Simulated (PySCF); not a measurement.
# Al 2p3/2 core levels and what the atom is bonded to

Gas-phase molecules, one conformer each, relaxed by PBE0-D3(BJ)/def2-SVP with no frequency check. Core levels by delta-SCF with SCAN, pcX-2 on the ionised atom and pcseg-1 elsewhere, spin-free X2C (2p3/2 is the spin-free 2p value less a third of a first-order spin-orbit splitting); energies from the vacuum level.

| structure (SMILES) | Al bonded to | mean electronegativity of these (Pauling) | Al 2p3/2 (eV) |
| --- | --- | --- | --- |
| C#[C][AlH-]1[AsH2+][AlH2-][AsH2+]1 | 2 As + 1 C + 1 H | 2.28 | 79.91 |
| [F][Al-]12[NH+]3[AlH-]4[NH+]5[AlH-]3[NH+]1[AlH-]5[NH+]42 | 3 N + 1 H | 2.83 | 80.06 |
| [OH][Al-]([OH])([OH])[SH+][SiH2]S[SiH3] | 3 O + 1 S | 3.23 | ? |
| NB1[O][Al-]([NH2])([NH2])[OH+]1 | 2 N + 2 O | 3.24 | 79.52 |
| [F][Al-]1([F])[S][Si](F)(F)[SH+]1 | 2 F + 2 S | 3.28 | 81.96 |
| [CH3][Al-]1([F])[F+][Al-]([F])([F])[F+]1 | 1 C + 3 F | 3.62 | 82.63 |
| FB1[O][Al-]([F])([F])[OH+]1 | 2 F + 2 O | 3.71 | 82.41 |
| [NH2][Al-]1([F])[F+][Al-]([F])([F])[F+]1 | 3 F + 1 N | 3.75 | 82.75 |

Q: Fit a straight line to the complete rows and predict the core level of Al in [OH][Al-]([OH])([OH])[SH+][SiH2]S[SiH3], bonded to 3 O + 1 S.

A: E = 74.450 + 2.118·χ (7 points, rms 0.80 eV, correlation 0.795). At 3.23 this gives 81.29 eV; the calculation itself gave 79.87 eV, so the fit is off by 1.42. The points scatter widely, so the line says little.

For scale, for [OH][Al-]([OH])([OH])[SH+][SiH2]S[SiH3]: run time: 88 s on 1 thread of AMD EPYC 7R43 64-Core (x86_64), shared host, peak memory 1.1 GiB, launched as `OMP_NUM_THREADS=1 python cluster_run.py task.json out`.
